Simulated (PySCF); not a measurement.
`CC[C@@H](F)C1=C(F)C1`, C₆H₈F₂

Molfile (atoms numbered from 1):
```
C6H8F2
     RDKit          3D

 16 16  0  0  0  0  0  0  0  0999 V2000
   -1.9328    0.4542   -0.3093 C   0  0  0  0  0  0  0  0  0  0  0  0
   -1.2707   -0.8552    0.0974 C   0  0  0  0  0  0  0  0  0  0  0  0
   -0.1052   -0.6227    1.0579 C   0  0  1  0  0  0  0  0  0  0  0  0
    0.3257   -1.8480    1.5535 F   0  0  0  0  0  0  0  0  0  0  0  0
    1.0312    0.0540    0.4087 C   0  0  0  0  0  0  0  0  0  0  0  0
    1.6223    0.5652   -0.6241 C   0  0  0  0  0  0  0  0  0  0  0  0
    1.5796    0.9535   -1.8827 F   0  0  0  0  0  0  0  0  0  0  0  0
    2.4628    0.5644    0.6007 C   0  0  0  0  0  0  0  0  0  0  0  0
   -1.2279    1.0996   -0.8266 H   0  0  0  0  0  0  0  0  0  0  0  0
   -2.3072    0.9842    0.5638 H   0  0  0  0  0  0  0  0  0  0  0  0
   -2.7684    0.2562   -0.9751 H   0  0  0  0  0  0  0  0  0  0  0  0
   -0.8983   -1.3797   -0.7844 H   0  0  0  0  0  0  0  0  0  0  0  0
   -1.9938   -1.5033    0.5964 H   0  0  0  0  0  0  0  0  0  0  0  0
   -0.4281   -0.0532    1.9430 H   0  0  0  0  0  0  0  0  0  0  0  0
    3.2732   -0.1488    0.6935 H   0  0  0  0  0  0  0  0  0  0  0  0
    2.6303    1.4885    1.1435 H   0  0  0  0  0  0  0  0  0  0  0  0
  1  2  1  0
  2  3  1  0
  3  4  1  0
  3  5  1  0
  5  6  2  0
  6  7  1  0
  6  8  1  0
  8  5  1  0
  1  9  1  0
  1 10  1  0
  1 11  1  0
  2 12  1  0
  2 13  1  0
  3 14  1  1
  8 15  1  0
  8 16  1  0
M  END
```

Method: GIAO BHandHLYP/pcSseg-1 magnetisability, rotational g tensor and spin-rotation constants, non-relativistic, gas phase (PySCF 2.14.0). Geometry: GFN2-xTB.

Q: Give the nuclear spin-rotation constants along the inertial axes (H = +C I·J) beside the isotropic shieldings.

A: Rotational constants 2.4773, 1.5469, 1.0651 GHz. A star marks the isotopologue with that one atom substituted, in its own axes.
| atom | isotope | Caa (kHz) | Cbb (kHz) | Ccc (kHz) | mean (kHz) | σ (ppm) |
| --- | --- | --- | --- | --- | --- | --- |
| F4 | 19F | 1.115 | 0.667 | 0.634 | 0.805 | 386.5 |
| F7 | 19F | 3.874 | 1.302 | -0.021 | 1.719 | 332.3 |
| H9 | 1H | 0.035 | -0.156 | -0.124 | -0.082 | 30.8 |
| H10 | 1H | -0.241 | -0.167 | -0.004 | -0.137 | 31.1 |
| H11 | 1H | -0.228 | -0.028 | -0.096 | -0.117 | 30.6 |
| H12 | 1H | -0.229 | -0.166 | 0.014 | -0.127 | 29.9 |
| H13 | 1H | 0.083 | -0.169 | -0.117 | -0.068 | 29.8 |
| H14 | 1H | -0.176 | -0.164 | 0.041 | -0.100 | 26.9 |
| H15 | 1H | -0.243 | -0.002 | -0.087 | -0.111 | 29.6 |
| H16 | 1H | -0.224 | -0.162 | 0.009 | -0.126 | 29.9 |
| C1 | 13C* | 0.334 | 0.204 | 0.136 | 0.225 | 175.0 |
| C2 | 13C* | 0.413 | 0.244 | 0.178 | 0.279 | 153.9 |
| C3 | 13C* | 0.719 | 0.322 | 0.258 | 0.433 | 98.4 |
| C5 | 13C* | 0.680 | 0.481 | 0.173 | 0.445 | 98.4 |
| C6 | 13C* | 0.539 | 0.803 | 0.333 | 0.559 | 30.1 |
| C8 | 13C* | 0.405 | 0.292 | 0.095 | 0.264 | 164.2 |

For the geometry as given, no vibrational averaging.

Q: How do the rotational constants and the g tensor change when H9, H10, H11, H12, H13, H14, H15, H16 are replaced by deuterium?

A: Constants 2.1420, 1.3928, 0.9632 GHz; g -0.0187, -0.0080, -0.0054, against -0.0200, -0.0097, -0.0060 before.

The PySCF run behind this (16 atoms in its input) needed 51 s of wall time on one thread of Intel Xeon Platinum 8259CL, with a peak memory of 0.78 GiB. The host was shared with other jobs.
